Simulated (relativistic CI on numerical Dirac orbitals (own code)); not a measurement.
Method of calculation: Dirac-Coulomb-Breit CI, separate exchange-only KLI orbitals for each configuration, model QED (radiative potential, 1s self-energy scaled to tabulated hydrogen-like ionisation energies), unscaled Slater integrals (own radial code, finite nucleus).

Configurations in the expansion (outside the closed core 1s2): 2s²2p⁶, 2s²2p⁵3s, 2s²2p⁵3p, 2s²2p⁵3d, 2s2p⁶3s, 2s2p⁶3p, 2s²2p⁵4s, 2s²2p⁵4p, 2s2p⁶3d, 2s²2p⁵4d, 2s²2p⁴3s², 2s²2p⁵4f, 2s²2p⁴3s3p, 2s²2p⁵5s, 2s²2p⁴3s3d, 2s²2p⁵5p, 2s²2p⁴3p², 2s²2p⁵5d, 2s²2p⁵5f, 2s²2p⁵5g, 2s²2p⁴3p3d, 2s2p⁵3s², 2s²2p⁴3d², 2s2p⁶4s, 2s2p⁶4p, 2s2p⁵3s3p, 2s2p⁶4d, 2s2p⁶4f, 2s2p⁵3s3d, 2s2p⁵3p², 2s2p⁵3p3d, 2s2p⁶5s, 2s2p⁶5p, 2s2p⁶5d, 2s2p⁶5f, 2s2p⁶5g. Levels of other configurations are missing.

At this charge energies of transitions that change n are usually good to better than 1 %, and those within a shell (Δn = 0) to a few per cent.

Outline of the computed level scheme of Sg XCVII. Lowest level of each configuration: 2s²2p⁶ ¹S0 at 0.0 eV; 2s²2p⁵3s ³P°2 at 16656.0 eV; 2s²2p⁵3p ³D2 at 16925.2 eV; 2s²2p⁵3d ³P°0 at 19469.9 eV; 2s²2p⁵4s ³P°2 at 24935.3 eV; 2s²2p⁵4p ³D2 at 25043.3 eV; 2s2p⁶3s ³S1 at 25633.8 eV; 2s2p⁶3p ³P°1 at 25904.0 eV; 2s²2p⁵4d ³P°0 at 26076.8 eV.

Some strong electric-dipole decays among the lowest 41 levels: 2s²2p⁵3d ¹P°1 → 2s²2p⁶ ¹S0 (1.2e+16 s⁻¹); 2s²2p⁵4d ¹P°1 → 2s²2p⁶ ¹S0 (4.2e+15 s⁻¹); 2s2p⁶3p ³P°1 → 2s²2p⁶ ¹S0 (2.6e+15 s⁻¹); 2s²2p⁵3s ¹P°1 → 2s²2p⁶ ¹S0 (1.0e+15 s⁻¹); 2s2p⁶3p ³P°0 → 2s²2p⁵3p ³P1 (1.0e+15 s⁻¹); 2s²2p⁵3d ³P°1 → 2s²2p⁶ ¹S0 (9.4e+14 s⁻¹); 2s2p⁶3s ¹S0 → 2s²2p⁵3s ¹P°1 (9.0e+14 s⁻¹); 2s2p⁶3p ³P°1 → 2s²2p⁵3p ³D2 (8.2e+14 s⁻¹).

LS names give the leading component of a level, which can be under half, so a name can repeat, a term be missing and a line seem to break the LS rules.

Time and hardware: the calculation behind this needed 1.9 s of wall time on one thread (processor not recorded).
